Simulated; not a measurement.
All-electron atom: neutral molybdenum in [Kr] 4d5 5s1.

Calculated with a radial shooting solver on a logarithmic mesh with Libxc functionals: scalar-relativistic Kohn-Sham, LDA (Slater exchange, VWN5 correlation), spin-unpolarised, spherical densities, finite nucleus; Fermi nuclear charge, rms radius 4.4091 fm.

Energy parts (hartree):
| part | energy |
|---|---|
| total | -4044.37936 |
| kinetic | 4168.71349 |
| electron-nucleus | -9751.06415 |
| Hartree | 1657.19444 |
| exchange-correlation | -119.22314 |

Orbitals (lengths in bohr, moments of r in powers of bohr; r(max) is where P^2 peaks; r(90%) holds 90 % of the orbital's charge):
| orbital | occ. | eigenvalue (hartree) | r(90%) | r(max) | <r^4> |
|---|---|---|---|---|---|
| 1s | 2 | -727.4352 | 0.0631 | 0.02290 | 7.235e-06 |
| 2s | 2 | -102.7652 | 0.238 | 0.1298 | 0.001341 |
| 2p | 6 | -91.94218 | 0.218 | 0.1036 | 0.0009591 |
| 3s | 2 | -17.47096 | 0.635 | 0.3841 | 0.06939 |
| 3p | 6 | -13.92409 | 0.652 | 0.3774 | 0.07651 |
| 3d | 10 | -8.13293 | 0.665 | 0.3219 | 0.08379 |
| 4s | 2 | -2.36758 | 1.61 | 0.9868 | 2.944 |
| 4p | 6 | -1.41824 | 1.84 | 1.069 | 4.998 |
| 4d | 5 | -0.14456 | 3.34 | 1.389 | 62.21 |
| 5s | 1 | -0.15876 | 5.34 | 2.923 | 349.0 |

The highest occupied level is 4d at -3.934 eV. Summed over all electrons, <r^2> = 57.20 bohr^2, which gives a Langevin (diamagnetic) susceptibility term of -45.3 x 10^-6 cm^3/mol.

Timing: the run behind this needed 0.1 s of wall time on one thread (processor not recorded).
